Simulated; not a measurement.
Consider the substitution at a C–B bond: `CBC(F)Cl` + `C[N](C)[Cd][SH]` → `C[S][Cd][N](C)C` + `BC(F)Cl`.

Gas-phase electronic energies from the program, PBE0-D4/def2-TZVP geometries. CCSD(T)/CBS adds triple-zeta CCSD(T) − MP2 to the extrapolated MP2 energy (def2 sets, frozen cores). Functionals use def2-TZVPP. Elements past krypton have def2 core potentials. For Cd outer-core shells are correlated without core-valence functions, which leaves a few kJ/mol of doubt a bond. Each species was taken in one conformer, which may not be the lowest. Close contacts that the SMILES don't draw, and that count in the energies: Cl···B 2.39 Å in `CBC(F)Cl`; Cl···B 2.15 Å in `BC(F)Cl`.

CCSD(T)/CBS gives +0.82 eV.

Task: Another level gave +0.81 eV. Which?
A. PBE/def2-TZVPP
B. B2PLYP/def2-TZVPP
C. CCSD/def2-TZVPP
D. HF/def2-TZVPP

Result: B. B2PLYP 0.81, PBE 0.73, CCSD/def2-TZVPP 0.87, HF/def2-TZVPP 0.94 eV.

Largest T1 diagnostic among the species: 0.014.

In def2-TZVPP, CCSD(T) changes the Hartree–Fock value by −0.12 eV (the triples alone add −0.04 eV) and MP2 changes it by −0.14 eV. From PBE to PBE0 (25 % exact exchange), in def2-TZVPP and without D4, ΔE moves by +0.06 eV.

CCSD(T)/CBS has its own doubt, a few kJ/mol and more with outer-core shells, so smaller differences from it don't rank the levels.

Wall times of runs on species here: PBE0-D4/def2-TZVP vibrational analysis (2 runs), 77 s to 2.3 min each. They ran on 2 threads of Arm Neoverse V1 (where recorded), plus one NVIDIA H100 GPU for one of the runs. Some shared hosts and GPUs; development build.
